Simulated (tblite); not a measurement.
Species: C₆H₉NO₂Si.
Cartesian coordinates in Å at the GFN2-xTB level; atoms count from 1:
```
atom  x, y, z in Å
C1    -1.649    2.237   -0.645
C2    -0.712    1.336   -0.872
C3     0.090    0.643    0.201
O4     1.432    0.633   -0.130
Si5    2.381   -0.559   -0.705
C6     2.772   -1.871    0.573
N7     3.017   -2.649    1.377
C8    -0.457   -0.779    0.320
C9    -1.775   -0.927    1.011
O10    0.172   -1.695   -0.142
H11   -1.912    2.550    0.352
H12   -2.188    2.704   -1.451
H13   -0.439    1.040   -1.875
H14   -0.033    1.161    1.162
H15    3.584    0.264   -0.816
H16    1.983   -1.198   -1.953
H17   -2.180   -1.921    0.837
H18   -1.623   -0.793    2.081
H19   -2.472   -0.166    0.668
```

Computed with GFN2-xTB (tblite): harmonic, unscaled wavenumbers at the GFN2-xTB geometry, gas phase. Against measured fundamentals such values can be off by several per cent, at times by over 20. Modes of hydrogen on silicon can be 10 to 20 % off. One conformer, not necessarily the lowest.

Harmonic wavenumbers (cm⁻¹): 33.8, 44.4, 72.1, 88.2, 115.1, 126.4, 157.4, 208.7, 288.3, 294.1, 327.3, 355.2, 397.3, 439.9, 552.6, 557.3, 584.9, 629.0, 643.2, 657.2, 763.5, 797.1, 815.7, 863.6, 899.9, 942.6, 980.5, 1001.7, 1018.4, 1101.5, 1147.4, 1178.5, 1197.4, 1252.8, 1283.6, 1363.4, 1404.5, 1440.2, 1444.8, 1702.4, 1770.2, 2272.9, 2299.1, 2364.2, 2884.5, 3016.2, 3042.8, 3056.3, 3082.2, 3100.5, 3132.1.

A = 2028, B = 789.1, C = 623.6 MHz; mass 155.040 u (most abundant isotopes); point group C1, symmetry number 1.

Q: Zero-point energy?

A: Half the sum of the wavenumbers: 29596 cm⁻¹ = 354.05 kJ/mol.

Q: Give the ideal-gas entropy at 500 K and 1 bar in the rigid-rotor, harmonic-oscillator model (classical rotation).

A: Translation 182.51, rotation 132.62, vibration 270.14: S = 585.3 J/(mol K).

Q: And Cp and H(500 K) − H(0)?

A: Cp = 263.13 J/(mol K), of which vibrations give 229.87 (their classical limit is 51 R = 424.0); H(500 K) − H(0) = 81.41 kJ/mol without the zero-point energy, 64.78 from vibrations.

Q: How do the functions run with temperature in this model?

A: 
```csv
T (K),S (J/(mol K)),Cp (J/(mol K)),H − H(0) (kJ/mol),G − H(0) (kJ/mol),ln q(vib)
100,320.1,96.8,6.62,-25.39,3.07
200,402.2,145.0,18.74,-61.70,6.87
300,469.7,190.6,35.55,-105.37,10.38
800,724.9,330.0,171.30,-408.60,25.65
1000,801.8,358.7,240.31,-561.44,30.85
```

q(vib) and H(0) count from the zero-point level.

Q: What must be added to the electronic energy to get the Gibbs energy at 500 K and 1 bar?

A: ZPE + [H(500 K) − H(0)] − T·S = 354.05 + 81.41 − 292.63 = 142.83 kJ/mol.

Hindered rotation and anharmonicity are outside this model. Other conformers, if any are populated, would add a mixing term that is left out. The structure is chiral; the term R ln 2 for an equal mix with its mirror image is left out.

On Arm Neoverse N1, one thread, shared host with 64 logical CPUs at a one-minute load of 60, this took 1.5 s wall. This covers the Hessian and the dipole derivatives.
